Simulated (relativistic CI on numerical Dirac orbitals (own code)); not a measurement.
**Line list: Electric-dipole lines, Mc13+**

These numbers are calculated, not measured: Dirac-Coulomb-Breit CI, KLI orbitals optimised for each configuration, model QED (radiative potential, 1s self-energy scaled to tabulated hydrogen-like ionisation energies up to Z = 110 and extrapolated), unscaled Slater integrals (own radial code, finite nucleus).

Configurations in the expansion (outside the closed core [Xe] 4f14 5d10 5f14 6s2): 6p⁶6d², 6p⁶6d7s, 6p⁶7s², 6p⁶6d6f, 6p⁵6d³, 6p⁶6d7p, 6p⁶6f², 6p⁶7s7p, 6p⁶6f7s, 6p⁶5g², 6p⁶6d6g, 6p⁶5g7s, 6p⁶6d5g, 6p⁶7p², 6p⁶6d7d. Double excitations out of closed p, d and f shells are left out; levels of such configurations are missing from the list, as are those of other unlisted configurations, and high levels can miss mixing partners.

```csv
λ vac (nm),Lower,Upper,A (s⁻¹),gf,Branching (%)
9.6921,6p⁶6d² ³F2 [1],6p⁵6d³ ³F°2 [180],8.81e+11,6.20e+00,99.2
15.187,6p⁶6d² ³F2 [1],6p⁶6d6f ³G°3 [99],9.29e+11,2.25e+01,92.9
15.242,6p⁶6d² ³P0 [2],6p⁵6d³ ³D°1 [109],5.62e+11,5.87e+00,72.3
15.311,6p⁶6d² ³F3 [3],6p⁵6d³ ³F°3 [119],4.71e+11,1.16e+01,52.9
15.405,6p⁶6d² ³F3 [3],6p⁶6d6f ³G°4 [118],4.05e+11,1.30e+01,49.7
15.481,6p⁶6d² ³P2 [4],6p⁵6d³ ³D°2 [120],5.95e+11,1.07e+01,69.0
15.539,6p⁶6d² ³P1 [5],6p⁵6d³ ³P°1 [121],6.07e+11,6.59e+00,74.5
15.586,6p⁶6d² ³P2 [4],6p⁵6d³ ³F°3 [119],3.96e+11,1.01e+01,44.5
15.795,6p⁶6d² ¹G4 [6],6p⁶6d6f ³G°4 [118],3.86e+11,1.30e+01,47.4
15.829,6p⁶6d² ¹G4 [6],6p⁶6d6f ¹H°5 [117],4.26e+11,1.76e+01,61.8
15.884,6p⁶6d² ³F2 [1],6p⁵6d³ ³F°2 [88],6.07e+11,1.15e+01,99.8
15.981,6p⁶6d² ¹G4 [6],6p⁶6d6f ³G°5 [114],3.73e+11,1.57e+01,61.7
16.075,6p⁶6d² ³F4 [7],6p⁵6d³ ³D°3 [130],3.86e+11,1.05e+01,65.8
16.078,6p⁶6d² ¹G4 [6],6p⁵6d³ ³D°3 [112],5.12e+11,1.39e+01,86.0
16.246,6p⁶6d² ³F4 [7],6p⁵6d³ ¹G°4 [125],5.34e+11,1.90e+01,87.0
16.615,6p⁶6d² ³F3 [3],6p⁵6d³ ³F°4 [98],2.55e+11,9.51e+00,67.2
16.727,6p⁶6d² ³P2 [8],6p⁵6d³ ¹D°2 [123],4.61e+11,9.68e+00,98.7
17.101,6p⁶6d² ³F4 [7],6p⁶6d6f ¹H°5 [117],2.63e+11,1.27e+01,38.2
17.279,6p⁶6d² ³F4 [7],6p⁶6d6f ³G°5 [114],2.31e+11,1.14e+01,38.3
18.528,6p⁶6d7s ³D3 [12],6p⁶6f7s ³F°4 [161],2.41e+11,1.12e+01,99.5
```

Terms are leading LS components. Brackets give the number of a level in order of energy, since labels repeat. The list gives strong lines, with weight on those to low levels, without lines whose two gauges differ by over a factor of 2.5, among the lowest 200 of 261 levels, so that lines to higher ones, which can be the strongest, are missing. Levels whose partners in the same complex of configurations lie outside the list can be far off, and so can their lines. Rates are taken at the computed energies, electric ones in the length gauge.

At this charge energies of transitions that change n are usually good to better than 1 %, and those within a shell (Δn = 0) to a few per cent. Terms inside the open d or f shell come out 10 to 20 % too wide with unscaled integrals. Levels and lines within the n = 5 or 6 shells can be off by up to 10 % or somewhat more, and those that change n by about 2 %, since core polarisation is missing.

LS names give the leading component of a level, which can be under half, so a name can repeat, a term be missing and a line seem to break the LS rules.

Timing: the calculation behind this took 2.5 s of wall time on one thread of Intel Xeon Platinum 8375C (Ice Lake). The host was shared with other jobs.
